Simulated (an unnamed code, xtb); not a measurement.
# Ligand exchange: HBr + SnH3Cl → HCl + SnH3Br

Species: HBr (hydrogen bromide), singlet; SnH3Cl `[Cl][SnH3]`, singlet; HCl (hydrogen chloride), singlet; SnH3Br `[Br][SnH3]`, singlet. The partners trade Br for Cl: H–Br and Sn–Cl bonds give way to H–Cl and Sn–Br.

Shapes, held fixed at every level: PBE0-D4/def2-TZVP. Programs: unnamed code, xtb 6.7.1. The zero-point and thermal change to 298 K, harmonic and unscaled (PBE0-D4/def2-TZVP), is +1.4 kJ/mol.

```csv
level,kind,ΔH(298 K) (kJ/mol),less CCSD(T)/def2-TZVPP,core time (sum over the molecules)
GFN1-xTB,semi-empirical,-6.6,+5.7,–
r2SCAN-D4/def2-TZVPP,meta-GGA,-11.9,+0.4,15 s
B3LYP-D4/def2-TZVPP,global hybrid,-11.6,+0.7,11 s
BHLYP-D4/def2-TZVPP,global hybrid,-13.6,-1.3,8.3 s
PBE0-D4/def2-TZVPP,global hybrid,-13.6,-1.3,7.8 s
MP2/def2-SVP,perturbation theory,-14.3,-2.0,–
CCSD(T)/def2-SVP,coupled cluster or CI,-11.8,+0.5,5.5 s
CCSD(T)/def2-TZVPP,coupled cluster or CI,-12.3,0.0,39 s
```

The highest level, CCSD(T)/def2-TZVPP, gives ΔH(298 K) = -12.3 kJ/mol; the levels span -14.3 to -6.6. The column of differences is taken from that level and isn't an error. No measured value is set beside it here. For atoms past krypton def2 sets carry core potentials with scalar relativity. Relativity is left out for Br. Outer-core shells of Br, Sn are correlated in most correlated rows, in sets that cover them unevenly. Core time is wall time times threads, on shared x86 and Arm servers, and rough.

Run times, on various AMD EPYC, Arm Neoverse and Intel Xeon processors (where recorded), for example: PBE0-D4/def2-TZVP vibrational analysis in the unnamed code (4 runs, 2 to 5 atoms), 1.5 to 31 s each on 2 threads. Some hosts were shared with other jobs. The unnamed code was a development build.
